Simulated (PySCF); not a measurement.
Variants of one PySCF input: LiSe⁺

Base input, run as `OMP_NUM_THREADS=1 python input.py` with PySCF 2.14:

```python
from pyscf import gto, scf, tdscf

mol = gto.M(
    atom='Li 0 0 0; Se 0 0 2.441',
    basis='x2c-svpall',
    charge=1,
    spin=2,
    verbose=4,
)
mf = scf.UHF(mol)
mf = mf.sfx2c1e()
mf.kernel()
td = tdscf.TDA(mf)
td.nstates = 4
td.kernel()
td.analyze()
mf.dip_moment()
print('orbital energies (hartree):', [e[max(0, n-3):n+3].round(4) for e, n in zip(mf.mo_energy, mol.nelec)])
```

Base result: E(SCF) = -2434.919594 Eh, 10 cycles, ⟨S²⟩ = 2.008, first excitations without spin–orbit coupling 1.08, 1.08, 6.86, 7.99 eV. The bond length is a typed value, not an optimised one. The dipole of an ion depends on the origin. No search for the lowest solution was made.

It ran on Arm Neoverse V1 (1 thread, shared host) in 2 s, peak memory 0.13 GiB.

Each row names what differs from the base; energies in brackets are changes from the base.

| change | result | wall time (s) |
| --- | --- | --- |
| functional: none (Hartree–Fock) → m06l; SCF type: UHF → UKS; step after the SCF: tda → analyze | E(SCF) = -2436.631890 Eh, 8 cycles, ⟨S²⟩ = 2.004 | 4.1 |
| density fitting: none → weigend [this fitting set is unfit for the basis or for exact exchange; a fit set errs by some meV] | E(SCF) = -2411.149566 Eh, 10 cycles, ⟨S²⟩ = 2.008, first excitations without spin–orbit coupling 1.06, 1.06, 6.98, 8.10 eV | 2.3 |
| geometry: bond 2.441 → bond 2.368 | E(SCF) = -2434.917523 Eh (+0.0563 eV), 9 cycles, ⟨S²⟩ = 2.008, first excitations without spin–orbit coupling 1.09, 1.09, 7.02, 8.11 eV | 2 |
| initial guess: minao → huckel [ends in another solution than the base] | E(SCF) = -2434.888121 Eh (+0.8564 eV), 9 cycles, ⟨S²⟩ = 2.007, first excitations without spin–orbit coupling 0.21, 6.25, 6.99, 7.72 eV | 2.2 |
| PCM solvent, dielectric constant: none → 2.27; step after the SCF: tda → analyze | E(SCF) = -2434.979072 Eh (-1.6185 eV), 9 cycles, ⟨S²⟩ = 2.008 | 2.5 |
| functional: none (Hartree–Fock) → pw91; SCF type: UHF → UKS; step after the SCF: tda → analyze | E(SCF) = -2436.881596 Eh, 8 cycles, ⟨S²⟩ = 2.002 | 3.7 |
| functional: none (Hartree–Fock) → x3lyp; SCF type: UHF → UKS; step after the SCF: tda → analyze | E(SCF) = -2436.643628 Eh, 8 cycles, ⟨S²⟩ = 2.002 | 5.2 |
| SCF type: UHF → ROHF | E(SCF) = -2434.915390 Eh (+0.1144 eV), 8 cycles, first excitations without spin–orbit coupling 0.64, 0.64, 6.74, 8.12 eV | 2.2 |
| geometry: bond 2.441 → bond 2.148 | E(SCF) = -2434.903593 Eh (+0.4354 eV), 9 cycles, ⟨S²⟩ = 2.008, first excitations without spin–orbit coupling 1.05, 1.05, 7.38, 8.38 eV | 1.9 |
| spin (2S): 2 → 3 [unsound on purpose] | stops with RuntimeError (Electron number 36 and spin 3 are not consistent) | 0.94 |
| functional: none (Hartree–Fock) → 0.5*hf+0.5*b88,lyp; SCF type: UHF → UKS; step after the SCF: tda → analyze | E(SCF) = -2436.691294 Eh, 8 cycles, ⟨S²⟩ = 2.003 | 4.4 |
| spin (2S): 2 → 38 [unsound on purpose] | stops with AssertionError | 1 |
| geometry: bond 2.441 → bond 3.051 | E(SCF) = -2434.917698 Eh (+0.0516 eV), 10 cycles, ⟨S²⟩ = 2.010, first excitations without spin–orbit coupling 0.88, 0.88, 5.50, 6.95 eV | 1.8 |
| basis set: x2c-svpall → cc-pvdz-dk | E(SCF) = -2435.241054 Eh (-8.7474 eV), 9 cycles, ⟨S²⟩ = 2.008, first excitations without spin–orbit coupling 1.05, 1.05, 6.71, 7.88 eV | 1.9 |
| spin (2S): 2 → 6 [an earlier cycle lay lower, so not the lowest solution of its kind] [a high spin state] | E(SCF) = -2433.925262 Eh (+27.0571 eV), ⟨S²⟩ = 12.001, first excitations without spin–orbit coupling 1.65, 1.65, 2.48, 2.75 eV | 2.8 |
| geometry: bond 2.441 → bond 0 [unsound on purpose] | stops with RuntimeError (Ill geometry) | 0.88 |
| functional: none (Hartree–Fock) → scan; SCF type: UHF → UKS; step after the SCF: tda → analyze | E(SCF) = -2436.895818 Eh, 8 cycles, ⟨S²⟩ = 2.004 | 3.9 |
| functional: none (Hartree–Fock) → pbe0; SCF type: UHF → UKS; step after the SCF: tda → analyze | E(SCF) = -2436.410243 Eh, 8 cycles, ⟨S²⟩ = 2.003 | 4.8 |
| length unit: angstrom → bohr [unsound on purpose] | E(SCF) = -2434.445353 Eh (+12.9048 eV), 10 cycles, ⟨S²⟩ = 2.007, first excitations without spin–orbit coupling 0.22, 2.89, 7.67, 8.21 eV | 2.3 |
| step after the SCF: tda → stability | E(SCF) = -2434.919594 Eh (+0.0000 eV), 10 cycles, ⟨S²⟩ = 2.008, internal stable; real -> complex stable; UHF/UKS -> GHF/GKS stable | 1.8 |
| step after the SCF: tda → ccsd; frozen orbitals: default → 9 | E(SCF) = -2434.919594 Eh (+0.0000 eV), 10 cycles, E(CCSD) − E(SCF) = -0.20192 Eh, ⟨S²⟩ = 2.008 | 2.8 |
| point-group symmetry: off → on | E(SCF) = -2434.919594 Eh (+0.0000 eV), 10 cycles, ⟨S²⟩ = 2.008, first excitations without spin–orbit coupling 1.08, 1.08, 6.86, 7.99 eV | 2.1 |
| Cartesian functions: off → on | E(SCF) = -2434.924159 Eh (-0.1242 eV), 10 cycles, ⟨S²⟩ = 2.008, first excitations without spin–orbit coupling 1.08, 1.08, 6.85, 7.98 eV | 2.2 |

Q: Order these changes by how far they move the SCF energy from the base, largest first: (1) Cartesian functions: off → on; (2) PCM solvent, dielectric constant: none → 2.27; step after the SCF: tda → analyze; (3) geometry: bond 2.441 → bond 2.148; (4) initial guess: minao → huckel.

A: (2) -1.6185 eV, (4) +0.8564 eV, (3) +0.4354 eV, (1) -0.1242 eV.
